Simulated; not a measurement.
Q: Numerical settings for neutral dubnium, [Rn] 5f14 6d3 7s2. Method: scalar-relativistic Kohn-Sham, PBE, spin-polarised, spherical densities, point nucleus; open shells are filled with parallel spins first (spin-orbit coupling, left out, can overturn this in heavy ions); computed with a radial shooting solver on a logarithmic mesh with Libxc functionals. The defaults (mesh step 0.008 in ln r, mesh end at 40 bohr or more with all orbitals vanishing there, Anderson mixing 0.5 over 9 steps, residual threshold near 1e-9 with the energy settled to 1e-9 hartree or 1e-11 of itself, here a cap of 95 iterations) give E = -39519.664 hartree and 6d at -3.432 eV in 16 iterations. Run on one thread of a shared host, so times are rough (Arm Neoverse V1): 0.48 s of CPU time, 0.48 s wall, 16 iterations on 2728 mesh points. One setting is changed at a time: mesh step in ln r 0.003; mesh step in ln r 0.2; mesh step in ln r 0.005; mesh end (bohr) 2; mesh end (bohr) 12; residual threshold 0.001; residual threshold 1e-05; mixing 1.5; linear mixing, mixing 1; linear mixing, mixing 0.5; mixing history 20; iteration cap 8. Which runs fail to converge, and which converge to a wrong energy?

A: Not converged within the cap: mesh step in ln r 0.2; linear mixing, mixing 1; iteration cap 8. Settled on a wrong energy, with an occupied level pushed above zero by the early mesh end: mesh end (bohr) 2 (+22.9 hartree). Apart from these: no run marked as converged misses the energy by more than 1 mhartree.
